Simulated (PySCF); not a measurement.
isopropylamine (C3H9N), singlet, at a GFN2-xTB geometry.

PySCF was given this input:
```python
from pyscf import gto, scf, dft
from pyscf.prop import polarizability

mol = gto.M(
    atom='''
C    -0.55105503    1.21127971    0.55105219
C    -0.01665718    0.10649214   -0.35677557
C     1.41672569   -0.25882784    0.02037526
N    -0.85419502   -1.07464949   -0.19035718
H     0.08110938    2.09312036    0.48919171
H    -0.57125383    0.85838895    1.57848389
H    -1.56244281    1.48852622    0.26115788
H    -0.01983257    0.47906027   -1.40065685
H     1.80377599   -1.02633918   -0.64665397
H     1.43777943   -0.64253792    1.03668185
H     2.06111231    0.61388174   -0.04478134
H    -0.53013327   -1.82750065   -0.78764755
H    -1.81483042   -0.86771740   -0.44118662
''',
    basis='6-31g*',
    verbose=4,
)

mf = dft.RKS(mol)
mf.xc = 'b3lyp'
mf.kernel()
alpha = mf.Polarizability().polarizability()[2, 2]
print('alpha_zz =', alpha)
```

Q: Predict the number of basis functions from PySCF with B3LYP/6-31G*, polarisability.

A: 74

Q: What dipole moment does B3LYP/6-31G*, polarisability give?

A: 1.27 D

Q: Give the nuclear repulsion energy at the level B3LYP/6-31G*, polarisability.

A: 136.0949 Eh

Q: Give the Mulliken (on the basis functions themselves) charges in atom order at the level B3LYP/6-31G*, polarisability.

A: C1 -0.44, C2 0.05, C3 -0.44, N4 -0.72, H5 0.14, H6 0.16, H7 0.13, H8 0.10, H9 0.13, H10 0.16, H11 0.14, H12 0.29, H13 0.29

Q: Give the polarisability along z at the level B3LYP/6-31G*, polarisability.

A: 35.7 bohr³

Q: What HOMO energy does B3LYP/6-31G*, polarisability give?

A: -6.14 eV
